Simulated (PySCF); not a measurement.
PySCF input file for C6H6O, SMILES C#CCC1=COC1, HF/def2-TZVP. Geometry: B3LYP-D3(BJ)/def2-SVP. The structure was generated by enumeration, and PubChem lists no compound with its InChIKey, so it may never have been made. The values are those of a single conformer.

```python
import numpy as np
from pyscf import gto, scf, dft, lo
from pyscf.data import radii
from pyscf.prop.polarizability import rks as pol

mol = gto.M(
    atom='''
    C     2.35846083   -0.95676145   -1.60845785
    C     1.62836965   -1.01767659   -0.64434581
    C     0.71532257   -1.08159313    0.50320398
    C    -0.33068380   -0.01700821    0.47868000
    C    -0.77826757    0.97350117    1.27082164
    O    -1.76455878    1.47860328    0.44420587
    C    -1.36830255    0.44573072   -0.52163627
    H     3.01237777   -0.90318089   -2.45802843
    H     1.29253338   -0.99754650    1.43991573
    H     0.24872024   -2.08539840    0.52384773
    H    -0.58303092    1.41008455    2.25299276
    H    -2.20981534   -0.23342403   -0.73189163
    H    -0.99370948    0.90348386   -1.45007721
    ''',
    basis='def2-TZVP',
    charge=0,
    spin=0,
    max_memory=1600,
    verbose=4,
)
mf = scf.RHF(mol).density_fit(auxbasis='def2-universal-jkfit')
mf.conv_tol = 1e-10
mf.max_cycle = 100
mf.kernel()
mf.analyze()

# [left out here: the lines that compute and print the populations, bond orders and multipoles]
```

Program output:

```
[...]
MO #237 energy= 6.05505038379142   occ= 0
MO #238 energy= 6.21253990070342   occ= 0
MO #239 energy= 6.25069036703647   occ= 0
MO #240 energy= 6.59290722751212   occ= 0
MO #241 energy= 6.70057525430382   occ= 0
MO #242 energy= 7.23022843491065   occ= 0
MO #243 energy= 7.30249463951577   occ= 0
MO #244 energy= 7.30722151429737   occ= 0
MO #245 energy= 7.62632242344932   occ= 0
MO #246 energy= 7.73143626262318   occ= 0
MO #247 energy= 23.3886988183046   occ= 0
MO #248 energy= 23.5745062385055   occ= 0
MO #249 energy= 23.5941169893631   occ= 0
MO #250 energy= 23.6595310233661   occ= 0
MO #251 energy= 24.2434314330322   occ= 0
MO #252 energy= 24.5655957613621   occ= 0
MO #253 energy= 45.5922694978436   occ= 0
 ** Mulliken pop on meta-lowdin orthogonal AOs  **
 ** Mulliken pop  **
pop of  0 C 1s            1.99998
pop of  0 C 2s            0.99122
pop of  0 C 3s            0.00563
pop of  0 C 4s            0.00061
pop of  0 C 5s            0.00020
pop of  0 C 2px           1.07190
pop of  0 C 2py           1.02945
pop of  0 C 2pz           1.10527
pop of  0 C 3px           0.00325
pop of  0 C 3py           0.00238
pop of  0 C 3pz           0.00388
pop of  0 C 4px           0.00099
pop of  0 C 4py           0.00031
pop of  0 C 4pz           0.00148
pop of  0 C 3dxy          0.00050
pop of  0 C 3dyz          0.00088
pop of  0 C 3dz^2         0.00176
pop of  0 C 3dxz          0.00292
pop of  0 C 3dx2-y2       0.00075
pop of  0 C 4dxy          0.00009
pop of  0 C 4dyz          0.00015
pop of  0 C 4dz^2         0.00020
pop of  0 C 4dxz          0.00015
pop of  0 C 4dx2-y2       0.00007
pop of  0 C 4f-3          0.00004
pop of  0 C 4f-2          0.00019
pop of  0 C 4f-1          0.00010
pop of  0 C 4f+0          0.00019
pop of  0 C 4f+1          0.00193
pop of  0 C 4f+2          0.00100
pop of  0 C 4f+3          0.00012
pop of  1 C 1s            1.99999
pop of  1 C 2s            0.95626
pop of  1 C 3s            0.00555
pop of  1 C 4s            0.00049
pop of  1 C 5s            0.00028
pop of  1 C 2px           1.02469
pop of  1 C 2py           0.97540
pop of  1 C 2pz           1.05070
pop of  1 C 3px           0.00345
pop of  1 C 3py           0.00302
pop of  1 C 3pz           0.00378
pop of  1 C 4px           0.00044
pop of  1 C 4py           0.00022
pop of  1 C 4pz           0.00068
pop of  1 C 3dxy          0.00062
pop of  1 C 3dyz          0.00093
pop of  1 C 3dz^2         0.00188
pop of  1 C 3dxz          0.00276
pop of  1 C 3dx2-y2       0.00068
pop of  1 C 4dxy          0.00012
pop of  1 C 4dyz          0.00028
pop of  1 C 4dz^2         0.00026
pop of  1 C 4dxz          0.00015
pop of  1 C 4dx2-y2       0.00017
pop of  1 C 4f-3          0.00006
pop of  1 C 4f-2          0.00024
pop of  1 C 4f-1          0.00012
pop of  1 C 4f+0          0.00027
pop of  1 C 4f+1          0.00164
pop of  1 C 4f+2          0.00096
pop of  1 C 4f+3          0.00013
pop of  2 C 1s            1.99999
pop of  2 C 2s            0.97413
pop of  2 C 3s            0.00265
pop of  2 C 4s            0.00170
pop of  2 C 5s            0.00013
pop of  2 C 2px           1.02955
pop of  2 C 2py           1.07677
pop of  2 C 2pz           1.04429
pop of  2 C 3px           0.00331
pop of  2 C 3py           0.00273
pop of  2 C 3pz           0.00348
pop of  2 C 4px           0.00101
pop of  2 C 4py           0.00090
pop of  2 C 4pz           0.00117
pop of  2 C 3dxy          0.00247
pop of  2 C 3dyz          0.00043
pop of  2 C 3dz^2         0.00197
pop of  2 C 3dxz          0.00298
pop of  2 C 3dx2-y2       0.00132
pop of  2 C 4dxy          0.00022
pop of  2 C 4dyz          0.00013
pop of  2 C 4dz^2         0.00020
pop of  2 C 4dxz          0.00036
pop of  2 C 4dx2-y2       0.00018
pop of  2 C 4f-3          0.00020
pop of  2 C 4f-2          0.00009
pop of  2 C 4f-1          0.00009
pop of  2 C 4f+0          0.00008
pop of  2 C 4f+1          0.00140
pop of  2 C 4f+2          0.00007
pop of  2 C 4f+3          0.00076
pop of  3 C 1s            1.99999
pop of  3 C 2s            0.96450
pop of  3 C 3s            0.00350
pop of  3 C 4s            0.00030
pop of  3 C 5s            0.00016
pop of  3 C 2px           1.03031
pop of  3 C 2py           1.04720
pop of  3 C 2pz           1.01824
pop of  3 C 3px           0.00593
pop of  3 C 3py           0.00578
pop of  3 C 3pz           0.00521
pop of  3 C 4px           0.00036
pop of  3 C 4py           0.00053
pop of  3 C 4pz           0.00027
pop of  3 C 3dxy          0.00294
pop of  3 C 3dyz          0.00148
pop of  3 C 3dz^2         0.00162
pop of  3 C 3dxz          0.00253
pop of  3 C 3dx2-y2       0.00159
pop of  3 C 4dxy          0.00019
pop of  3 C 4dyz          0.00064
pop of  3 C 4dz^2         0.00026
pop of  3 C 4dxz          0.00038
pop of  3 C 4dx2-y2       0.00040
pop of  3 C 4f-3          0.00066
pop of  3 C 4f-2          0.00033
pop of  3 C 4f-1          0.00039
pop of  3 C 4f+0          0.00014
pop of  3 C 4f+1          0.00036
pop of  3 C 4f+2          0.00044
pop of  3 C 4f+3          0.00069
pop of  4 C 1s            1.99999
pop of  4 C 2s            0.97676
pop of  4 C 3s            0.00536
pop of  4 C 4s            0.00060
pop of  4 C 5s            0.00014
pop of  4 C 2px           0.86602
pop of  4 C 2py           0.96745
pop of  4 C 2pz           1.00721
pop of  4 C 3px           0.00718
pop of  4 C 3py           0.00698
pop of  4 C 3pz           0.00431
pop of  4 C 4px           0.00029
pop of  4 C 4py           0.00064
pop of  4 C 4pz           0.00102
pop of  4 C 3dxy          0.00204
pop of  4 C 3dyz          0.00387
pop of  4 C 3dz^2         0.00299
pop of  4 C 3dxz          0.00373
pop of  4 C 3dx2-y2       0.00586
pop of  4 C 4dxy          0.00050
pop of  4 C 4dyz          0.00043
pop of  4 C 4dz^2         0.00043
pop of  4 C 4dxz          0.00011
pop of  4 C 4dx2-y2       0.00014
pop of  4 C 4f-3          0.00019
pop of  4 C 4f-2          0.00064
pop of  4 C 4f-1          0.00089
pop of  4 C 4f+0          0.00056
pop of  4 C 4f+1          0.00049
pop of  4 C 4f+2          0.00021
pop of  4 C 4f+3          0.00022
pop of  5 O 1s            1.99999
pop of  5 O 2s            1.66558
pop of  5 O 3s            0.00406
pop of  5 O 4s            0.00097
pop of  5 O 5s            0.00002
pop of  5 O 2px           1.68192
pop of  5 O 2py           1.67955
pop of  5 O 2pz           1.38928
pop of  5 O 3px           0.00429
pop of  5 O 3py           0.00421
pop of  5 O 3pz           0.00505
pop of  5 O 4px           0.00120
pop of  5 O 4py           0.00133
pop of  5 O 4pz           0.00072
pop of  5 O 3dxy          0.00418
pop of  5 O 3dyz          0.00309
pop of  5 O 3dz^2         0.00030
pop of  5 O 3dxz          0.00288
pop of  5 O 3dx2-y2       0.00307
pop of  5 O 4dxy          0.00033
pop of  5 O 4dyz          0.00010
pop of  5 O 4dz^2         0.00007
pop of  5 O 4dxz          0.00011
pop of  5 O 4dx2-y2       0.00012
pop of  5 O 4f-3          0.00009
pop of  5 O 4f-2          0.00010
pop of  5 O 4f-1          0.00008
pop of  5 O 4f+0          0.00005
pop of  5 O 4f+1          0.00008
pop of  5 O 4f+2          0.00018
pop of  5 O 4f+3          0.00008
pop of  6 C 1s            1.99999
pop of  6 C 2s            1.01018
pop of  6 C 3s            0.00401
pop of  6 C 4s            0.00111
pop of  6 C 5s            0.00006
pop of  6 C 2px           1.02055
pop of  6 C 2py           0.88734
pop of  6 C 2pz           0.96161
pop of  6 C 3px           0.00387
pop of  6 C 3py           0.00429
pop of  6 C 3pz           0.00481
pop of  6 C 4px           0.00067
pop of  6 C 4py           0.00054
pop of  6 C 4pz           0.00069
pop of  6 C 3dxy          0.00397
pop of  6 C 3dyz          0.00382
pop of  6 C 3dz^2         0.00248
pop of  6 C 3dxz          0.00330
pop of  6 C 3dx2-y2       0.00298
pop of  6 C 4dxy          0.00044
pop of  6 C 4dyz          0.00021
pop of  6 C 4dz^2         0.00022
pop of  6 C 4dxz          0.00028
pop of  6 C 4dx2-y2       0.00015
pop of  6 C 4f-3          0.00040
pop of  6 C 4f-2          0.00083
pop of  6 C 4f-1          0.00061
pop of  6 C 4f+0          0.00031
pop of  6 C 4f+1          0.00046
pop of  6 C 4f+2          0.00007
pop of  6 C 4f+3          0.00014
pop of  7 H 1s            0.81566
pop of  7 H 2s            0.00806
pop of  7 H 3s            0.00335
pop of  7 H 2px           0.00061
pop of  7 H 2py           0.00004
pop of  7 H 2pz           0.00099
pop of  8 H 1s            0.86441
pop of  8 H 2s            0.00526
pop of  8 H 3s            0.00219
pop of  8 H 2px           0.00040
pop of  8 H 2py           0.00003
pop of  8 H 2pz           0.00098
pop of  9 H 1s            0.86799
pop of  9 H 2s            0.00512
pop of  9 H 3s            0.00225
pop of  9 H 2px           0.00034
pop of  9 H 2py           0.00110
pop of  9 H 2pz           0.00006
pop of  10 H 1s           0.86602
pop of  10 H 2s           0.00772
pop of  10 H 3s           0.00267
pop of  10 H 2px          0.00019
pop of  10 H 2py          0.00036
pop of  10 H 2pz          0.00129
pop of  11 H 1s           0.88650
pop of  11 H 2s           0.00589
pop of  11 H 3s           0.00223
pop of  11 H 2px          0.00106
pop of  11 H 2py          0.00066
pop of  11 H 2pz          0.00012
pop of  12 H 1s           0.87951
pop of  12 H 2s           0.00607
pop of  12 H 3s           0.00234
pop of  12 H 2px          0.00030
pop of  12 H 2py          0.00045
pop of  12 H 2pz          0.00110
 [note: PySCF takes these on meta-Lowdin orbitals]
 ** Mulliken atomic charges  **
charge of    0C =     -0.22757
charge of    1C =     -0.03623
charge of    2C =     -0.15479
charge of    3C =     -0.09733
charge of    4C =      0.13275
charge of    5O =     -0.45311
charge of    6C =      0.07959
charge of    7H =      0.17129
charge of    8H =      0.12674
charge of    9H =      0.12315
charge of   10H =      0.12175
charge of   11H =      0.10354
charge of   12H =      0.11022
Dipole moment(X, Y, Z, Debye):  0.77856, -1.25185,  0.24986
Mulliken charges [-0.1013 -0.11   -0.2429 -0.2316  0.1393 -0.4214  0.1325  0.2044  0.1385
  0.1396  0.1436  0.1002  0.1089] spin [0. 0. 0. 0. 0. 0. 0. 0. 0. 0. 0. 0. 0.]
lowdin charges [-0.1115 -0.1032 -0.2023 -0.1782 -0.1699  0.1187 -0.1669  0.1287  0.1601
  0.1567  0.1242  0.1199  0.1238] spin [0. 0. 0. 0. 0. 0. 0. 0. 0. 0. 0. 0. 0.]
meta_lowdin charges [-0.2276 -0.0362 -0.1548 -0.0973  0.1327 -0.4531  0.0796  0.1713  0.1267
  0.1232  0.1218  0.1035  0.1102] spin [0. 0. 0. 0. 0. 0. 0. 0. 0. 0. 0. 0. 0.]
IAO charges [-0.2544 -0.0299 -0.2252 -0.1025  0.1157 -0.4662  0.0283  0.2003  0.157
  0.1522  0.1523  0.1327  0.1397] spin [0. 0. 0. 0. 0. 0. 0. 0. 0. 0. 0. 0. 0.]
bond order C1-C2: Mayer 2.858, Wiberg (Lowdin) 2.988
bond order C1-C3: Mayer -0.123, Wiberg (Lowdin) 0.246
bond order C2-C3: Mayer 1.073, Wiberg (Lowdin) 1.250
bond order C2-C4: Mayer -0.028, Wiberg (Lowdin) 0.162
bond order C3-C4: Mayer 0.937, Wiberg (Lowdin) 1.193
bond order C3-C5: Mayer 0.008, Wiberg (Lowdin) 0.177
bond order C4-C5: Mayer 1.938, Wiberg (Lowdin) 1.885
bond order C4-O6: Mayer -0.004, Wiberg (Lowdin) 0.285
bond order C5-O6: Mayer 1.032, Wiberg (Lowdin) 1.501
bond order C4-C7: Mayer 1.007, Wiberg (Lowdin) 1.133
bond order C5-C7: Mayer -0.004, Wiberg (Lowdin) 0.479
bond order O6-C7: Mayer 0.905, Wiberg (Lowdin) 1.271
bond order C1-H8: Mayer 0.926, Wiberg (Lowdin) 0.919
bond order C2-H8: Mayer 0.038, Wiberg (Lowdin) 0.121
bond order C3-H9: Mayer 0.982, Wiberg (Lowdin) 0.818
bond order C3-H10: Mayer 0.996, Wiberg (Lowdin) 0.819
bond order C5-H11: Mayer 0.955, Wiberg (Lowdin) 0.893
bond order C7-H12: Mayer 0.967, Wiberg (Lowdin) 0.897
bond order C7-H13: Mayer 0.964, Wiberg (Lowdin) 0.895
dipole / D [ 0.7786 -1.2519  0.2499] traceless quadrupole (Buckingham) / D A [[-4.4315  5.3212 -0.2933]
 [ 5.3212 -4.9033  0.2485]
 [-0.2933  0.2485  9.3349]]
ESP charges [-0.6975  0.4182 -0.8461  0.1666 -0.0692 -0.3515  0.021   0.3858  0.2769
  0.2795  0.199   0.1037  0.1135]
Isotropic polarizability 66.2696295505
Polarizability anisotropy 12.8130101638
```

The calculation finished and met its thresholds.

Cost: around 50 core-seconds (rough).
